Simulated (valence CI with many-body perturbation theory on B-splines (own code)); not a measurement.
Ac⁶⁶⁺: E2, M1 decay

Computed by configuration interaction combined with many-body perturbation theory (CI+MBPT): five valence electrons over a frozen Dirac-Fock core [Ar], radial functions for each j: 7 s, 7 p, 8 d, 6 f, 4 g, 1 h, with the one-electron correlation potential Σ1, the two-electron term Σ2, the three-electron term Σ3, Breit, model QED; selected CI, second order for the rest (own B-spline code, finite nucleus).

The last digits are not significant, and no measured levels were compared; by estimate large intervals hold to a few tenths of a per cent, small ones and those within an open d or f shell to about a per cent. The list stops below the first excitations out of the core. Only levels of the ground parity were solved; by the run's estimate the other parity begins above the list, which can be wrong where configurations are misplaced.

Lines 1 to 16 of 16 in falling wavelength, among levels below 321.10 eV, chosen from the decays that carry over 1 % of a level's rate. Wavelengths and rates use the calculated energies. Electric multipoles are in the length gauge, E1 and E2 with the static RPA response of the core. S is in atomic units (e²a₀⁴ for E2 and M2, e²a₀⁶ for E3), for M1 in squared Bohr magnetons. Weak lines are less certain than strong ones. Lines between different terms over intervals too small for the method are left out, as are lines whose strength nearly cancels. The highest levels of a list are the least certain.

Levels are named by their leading jj configuration (3d3/2^4 stands for four electrons in 3d with j = 3/2), which in mixed levels can hold well under half, so a name can repeat and another be missing. Letters in brackets count levels of one name in rising energy.

| λ vac (Å) | Upper | Lower | Type | A (s⁻¹) | S (a.u.) |
| --- | --- | --- | --- | --- | --- |
| 23400 | (3d3/2^3 3d5/2^2) J=11/2 | (3d3/2^3 3d5/2^2) J=7/2 [a] | E2 | 4.72e-11 | 3.55e-06 |
| 1495 | (3d3/2^3 3d5/2^2) J=9/2 | (3d3/2^3 3d5/2^2) J=11/2 | M1 | 2.05e+03 | 2.54e+00 |
| 1405 | (3d3/2^3 3d5/2^2) J=9/2 | (3d3/2^3 3d5/2^2) J=7/2 [a] | M1 | 2.73e+03 | 2.81e+00 |
| 678.2 | (3d3/2^3 3d5/2^2) J=1/2 | (3d3/2^3 3d5/2^2) J=3/2 [a] | M1 | 5.30e+04 | 1.23e+00 |
| 441.6 | (3d3/2^3 3d5/2^2) J=5/2 [b] | (3d3/2^3 3d5/2^2) J=5/2 [a] | M1 | 6.36e+04 | 1.22e+00 |
| 298.9 | (3d3/2^3 3d5/2^2) J=3/2 [b] | (3d3/2^3 3d5/2^2) J=3/2 [a] | M1 | 6.01e+04 | 2.38e-01 |
| 212.7 | (3d3/2^3 3d5/2^2) J=3/2 [b] | (3d3/2^3 3d5/2^2) J=5/2 [a] | M1 | 4.25e+04 | 6.05e-02 |
| 80.16 | (3d3/2^3 3d5/2^2) J=5/2 [a] | (3d3/2^4 3d5/2) J=5/2 | M1 | 5.67e+07 | 6.49e+00 |
| 73.72 | (3d3/2^3 3d5/2^2) J=7/2 [a] | (3d3/2^4 3d5/2) J=5/2 | M1 | 2.41e+07 | 2.86e+00 |
| 72.30 | (3d3/2^3 3d5/2^2) J=3/2 [a] | (3d3/2^4 3d5/2) J=5/2 | M1 | 5.18e+07 | 2.90e+00 |
| 70.04 | (3d3/2^3 3d5/2^2) J=9/2 | (3d3/2^4 3d5/2) J=5/2 | E2 | 7.49e+03 | 1.13e-04 |
| 67.85 | (3d3/2^3 3d5/2^2) J=5/2 [b] | (3d3/2^4 3d5/2) J=5/2 | M1 | 3.86e+05 | 2.68e-02 |
| 67.85 | (3d3/2^3 3d5/2^2) J=5/2 [b] | (3d3/2^4 3d5/2) J=5/2 | E2 | 3.15e+04 | 2.43e-04 |
| 66.01 | (3d3/2^3 3d5/2^2) J=7/2 [b] | (3d3/2^4 3d5/2) J=5/2 | M1 | 1.56e+06 | 1.33e-01 |
| 65.33 | (3d3/2^3 3d5/2^2) J=1/2 | (3d3/2^4 3d5/2) J=5/2 | E2 | 2.53e+04 | 5.38e-05 |
| 58.22 | (3d3/2^3 3d5/2^2) J=3/2 [b] | (3d3/2^4 3d5/2) J=5/2 | M1 | 2.59e+06 | 7.59e-02 |

The run behind this took 90 s (wall time) on one thread of Intel Xeon Platinum 8488C (Sapphire Rapids). The host was shared with other jobs.
